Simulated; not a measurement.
`CB(F)[SiH3]` + `C=N` → `C=NB(F)[SiH3]` + CH₄  (ligand exchange at a B–C bond)

Gas-phase electronic energies from the program, PBE0-D4/def2-TZVP geometries. CCSD(T)/CBS is the MP2 limit (def2-TZVPP, def2-QZVPP) plus CCSD(T) − MP2 in def2-TZVPP, frozen cores. This one scheme is used for every species. Functionals use def2-TZVPP. B3LYP here is the variant with VWN-RPA as its local correlation; programs differ in this. Each species was taken in one conformer, which may not be the lowest.

CCSD(T)/CBS gives -21.5 kcal/mol.

Q: Another level gave -20.9 kcal/mol. Which?
A. PBE0/def2-TZVPP
B. SCS-MP2/def2-TZVPP
C. B3LYP-D4/def2-TZVPP
D. CCSD/def2-TZVPP

A: D. CCSD/def2-TZVPP -20.9, B3LYP-D4 -24.8, PBE0 -23.2, SCS-MP2/def2-TZVPP -22.0 kcal/mol.

Largest T1 diagnostic among the species: 0.015.

From PBE to PBE0 (25 % exact exchange), in def2-TZVPP and without D4, ΔE moves by +1.2 kcal/mol. In def2-TZVPP, CCSD(T) changes the Hartree–Fock value by −0.7 kcal/mol (the triples alone add −0.5 kcal/mol) and MP2 changes it by −2.0 kcal/mol.

CCSD(T)/CBS has its own doubt, a few kJ/mol and more with outer-core shells, so smaller differences from it don't rank the levels.

Wall times of runs on species here (5 to 10 atoms): PBE0-D4/def2-TZVPP single point (4 runs), 0.25 to 3.4 s each; CCSD(T)/def2-TZVPP single point (4 runs), 0.55 s to 2.4 min each. They ran on 2 to 4 threads of Arm Neoverse V2 (where recorded). Some hosts were shared, so the times are rough. The program was a development build.
